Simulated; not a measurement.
One start relaxed at several levels (unnamed code in def2-TZVP; the program runs unrestricted): [C2H5Si]+, multiplicity 3.

```xyz
8

C      2.0309    -0.1726     0.1879
Si     0.2850     0.0064     0.0022
C     -1.5441     0.1138    -0.1278
H      2.4628    -0.8406     0.8498
H      2.6654     0.4734    -0.3392
H     -1.8567     1.1613    -0.3112
H     -1.9615    -0.4902    -0.9953
H     -2.0818    -0.2515     0.7335
```
Charge +1, spin multiplicity 3.

Bonds are judged by distance (1.2 times the sum of covalent radii, 1.32 for bridging hydrogen, 1.5 where pieces are held stiffly; atoms across a flat four-ring of two O, N, S or halogen bridges, and doubly bridged s-block atoms, are not joined).

The multiplicity alone is fixed; the levels may sit in different spatial states.

```tsv
level	first stationary point	lowering from it (kcal/mol)	final structure	point group	C–Si bonds (Å)	C–H bonds (Å)	lowest mode (cm⁻¹)	rough cost (core-s, shared machine)
PBE	minimum	0.0	same bonds	Cs	1.825 to 1.850	1.094 to 1.105	48	200
r2SCAN	minimum	0.0	same bonds	Cs	1.812 to 1.834	1.087 to 1.098	52	200
B3LYP (VWN5)	minimum	0.0	same bonds	Cs	1.816 to 1.850	1.086 to 1.097	52	200
PBE0	minimum	0.0	same bonds	Cs	1.809 to 1.837	1.087 to 1.098	51	200
```

PBE: At this level the state lies 12.8 kcal/mol above the end found at multiplicity 1.
PBE, B3LYP (VWN5), PBE0: At the end point <S²> = 2.00.
r2SCAN: At this level the state lies 6.49 kcal/mol above the end found at multiplicity 1, a state with doubts of its own.
r2SCAN: At the end point <S²> = 2.01.
B3LYP (VWN5): At this level the state lies 10.1 kcal/mol above the end found at multiplicity 1.
PBE0: At this level the state lies 7.57 kcal/mol above the end found at multiplicity 1.
